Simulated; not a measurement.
Correlation energies from several functionals, in hartree. Species: Be3+ 1s1; He [He]; Be2+ [He]; Bh [Rn] 5f14 6d5 7s2. All-electron calculation, non-relativistic Kohn-Sham, PBE, spin-polarised, spherical densities, point nucleus. Program: a radial shooting solver on a logarithmic mesh with Libxc functionals. Every spin shell is full or empty, so the densities are truly spherical. Functionals are evaluated on that one density, not self-consistently.

PW92: Be3+ -0.037695; He -0.11173; Be2+ -0.15007; Bh -11.543
VWN5: Be3+ -0.037627; He -0.11212; Be2+ -0.15086; Bh -11.588
PZ: Be3+ -0.037855; He -0.11155; Be2+ -0.14934; Bh -11.554
Wigner: Be3+ 0; He -0.095548; Be2+ -0.10421; Bh -5.7123
Chachiyo: Be3+ -0.037297; He -0.10869; Be2+ -0.14683; Bh -11.424
PBE: Be3+ -0.0061850; He -0.041064; Be2+ -0.045569; Bh -6.9788
PBEsol: Be3+ -0.0086474; He -0.051601; Be2+ -0.058148; Bh -7.7625
LYP: Be3+ 0; He -0.043690; Be2+ -0.049242; Bh -5.9078
PW91: Be3+ -0.0080322; He -0.044958; Be2+ -0.053036; Bh -7.4601
AM05: Be3+ -0.032907; He -0.097180; Be2+ -0.13076; Bh -10.947
OP (B88): Be3+ 0; He -0.051122; Be2+ -0.065754; Bh -5.8187
SCAN: Be3+ 0; He -0.037704; Be2+ -0.041501; Bh -7.0509
Tao-Mo: Be3+ 0; He -0.028575; Be2+ -0.031628; Bh -6.8544

Run times: 4 timed runs behind this needed 0.09 to 0.66 s of wall time each, on one thread (processor not recorded).
